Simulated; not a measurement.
Co3+, 24 electrons, occupied as [Ne] 3s2 3p5 3d7 (not the ground configuration). Calculated with a radial shooting solver on a logarithmic mesh with Libxc functionals: scalar-relativistic Kohn-Sham, LDA (Slater exchange, Perdew-Wang correlation), spin-polarised, spherical densities, finite nucleus; open shells are filled with parallel spins first; Fermi nuclear charge, rms radius 3.7875 fm.

Unscreened Slater integrals over Kohn-Sham orbitals (hartree). They are taken over the spin-up orbitals.

integral     value
F0(3d,3d)   1.0012
F2(3d,3d)  0.46871
F4(3d,3d)  0.29265
F0(3d,3p)   1.0570
F2(3d,3p)  0.50318
G1(3d,3p)  0.62131
G3(3d,3p)  0.37861
F0(3d,3s)   1.0774
G2(3d,3s)  0.47347
F0(3p,3p)   1.1272
F2(3p,3p)  0.56400
F0(3p,3s)   1.1496
G1(3p,3s)  0.76140
F0(3s,3s)   1.1741

Derived for the open shells (J is the average intra-shell exchange parameter used in DFT+U). 3p: J = F2/5 = 0.1128 hartree. 3d: Racah B = F2/49 - 5 F4/441 = 0.006247 hartree, C = 35 F4/441 = 0.02323 hartree, C/B = 3.72, F4/F2 = 0.624, J = (F2 + F4)/14 = 0.05438 hartree.

Timing: the run behind this took 0.15 s on one thread of Intel Xeon Platinum 8488C. The host was shared, so the time is rough.
